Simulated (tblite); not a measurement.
Calculated harmonic vibrations of the isolated species, GFN2-xTB (tblite), most abundant isotopes, no scaling. Errors from tens to a few hundred cm⁻¹ against measured bands are possible. Modes of hydrogen on germanium, phosphorus and silicon can be 10 to 20 % off. One conformer each. Thermal functions are those of the rigid rotor and harmonic oscillator, without mixing of conformers.

Question: Order these by their heat capacity Cp at 200 K, highest first (J/(mol K)).
A. `CO[C@]1(CCl)CC(=O)CCO1`
B. `O=C(F)CCCC(=O)F`
C. `COC(=O)/C=C/C(F)F`
D. `C[C@H](C#N)CN[SiH2]P`
E. `C#CC1=C[CH2][GeH2][CH2]1`

Answer: D (137.3), A (133.6), C (113.9), B (108.2), E (100.7).

```
                  SMILES  atoms  mass (u)  symmetry number  modes under 300 cm⁻¹  ZPE (kJ/mol)  S translation (J/(mol K))  S rotation  S vibration      S     Cp
    C[C@H](C#N)CN[SiH2]P     19    146.04                1                     9         372.5                      162.7       121.1        111.7  395.5  137.3
  CO[C@]1(CCl)CC(=O)CCO1     22    178.04                1                     8         452.9                      165.2       123.1         90.7  379.0  133.6
       COC(=O)/C=C/C(F)F     15    136.03                1                     8         271.8                      161.8       118.8         91.7  372.3  113.9
         O=C(F)CCCC(=O)F     15    136.03                1                     7         275.8                      161.8       119.0         86.5  367.3  108.2
C#CC1=C[CH2][GeH2][CH2]1     15    153.98                1                     3         284.1                      163.4       115.0         54.3  332.7  100.7
```

Entropies and Cp are for 200 K and 1 bar.

Run times: 3 of the runs behind this (GFN2-xTB harmonic vibrations; inputs of 15 to 19 atoms) needed 0.47 to 1.4 s of wall time each, on one thread of various Arm Neoverse and Intel Xeon processors. The hosts were shared with other jobs, which can slow a run.
